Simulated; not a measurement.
Values are calculated unless marked as measured or tabulated.
Fm2+, 98 electrons, occupied as [Rn] 5f12.

Code: a radial shooting solver on a logarithmic mesh with Libxc functionals. Model: Dirac Kohn-Sham, BLYP, spin-unpolarised, spherical densities, point nucleus; open shells are shared between the two j in proportion to 2j + 1.

Energy parts (eV):
total: -950329.22
kinetic: 1232718.00
electron-nucleus: -2516296.06
Hartree: 348562.73
exchange-correlation: -15313.89

Orbitals (lengths in bohr, moments of r in powers of bohr):
| orbital | occ. | eigenvalue (eV) | <r^2> | small-component weight |
|---|---|---|---|---|
| 1s1/2 | 2 | -142592.9 | 0.0002039 | 1.56e-01 |
| 2s1/2 | 2 | -27522.39 | 0.002963 | 3.74e-02 |
| 2p1/2 | 2 | -26591.55 | 0.002003 | 3.75e-02 |
| 2p3/2 | 4 | -20733.80 | 0.003160 | 3.05e-02 |
| 3s1/2 | 2 | -7134.793 | 0.01928 | 1.30e-02 |
| 3p1/2 | 2 | -6715.023 | 0.01717 | 1.29e-02 |
| 3p3/2 | 4 | -5335.708 | 0.02321 | 1.08e-02 |
| 3d3/2 | 4 | -4700.304 | 0.01722 | 1.07e-02 |
| 3d5/2 | 6 | -4435.855 | 0.01880 | 1.03e-02 |
| 4s1/2 | 2 | -1911.599 | 0.08792 | 4.86e-03 |
| 4p1/2 | 2 | -1718.604 | 0.08686 | 4.76e-03 |
| 4p3/2 | 4 | -1344.157 | 0.1126 | 3.95e-03 |
| 4d3/2 | 4 | -1046.539 | 0.1096 | 3.74e-03 |
| 4d5/2 | 6 | -980.2205 | 0.1174 | 3.55e-03 |
| 4f5/2 | 6 | -587.9647 | 0.1062 | 3.21e-03 |
| 4f7/2 | 8 | -569.5461 | 0.1098 | 3.13e-03 |
| 5s1/2 | 2 | -449.4037 | 0.3592 | 1.69e-03 |
| 5p1/2 | 2 | -370.1091 | 0.3834 | 1.58e-03 |
| 5p3/2 | 4 | -273.0438 | 0.4979 | 1.28e-03 |
| 5d3/2 | 4 | -158.8345 | 0.6025 | 1.06e-03 |
| 5d5/2 | 6 | -144.5258 | 0.6499 | 9.91e-04 |
| 6s1/2 | 2 | -74.3370 | 1.758 | 4.05e-04 |
| 6p1/2 | 2 | -50.9493 | 2.208 | 3.21e-04 |
| 6p3/2 | 4 | -36.2133 | 3.191 | 2.19e-04 |
| 5f5/2 | 5.14286 | -20.4222 | 1.479 | 5.22e-04 |
| 5f7/2 | 6.85714 | -18.4554 | 1.612 | 4.92e-04 |
| 7s1/2 | 0 | -16.0129 | 11.59 | 5.85e-05 |
| 6d3/2 | 0 | -13.6153 | 7.878 | 8.25e-05 |
| 6d5/2 | 0 | -12.8500 | 8.745 | 7.26e-05 |

The highest occupied level is 5f7/2 at -18.455 eV. Summed over all electrons, <r^2> = 52.97 bohr^2, which gives a Langevin (diamagnetic) susceptibility term of -42 x 10^-6 cm^3/mol.

Timing: the calculation behind this took 0.27 s (wall time) on one thread (processor not recorded).
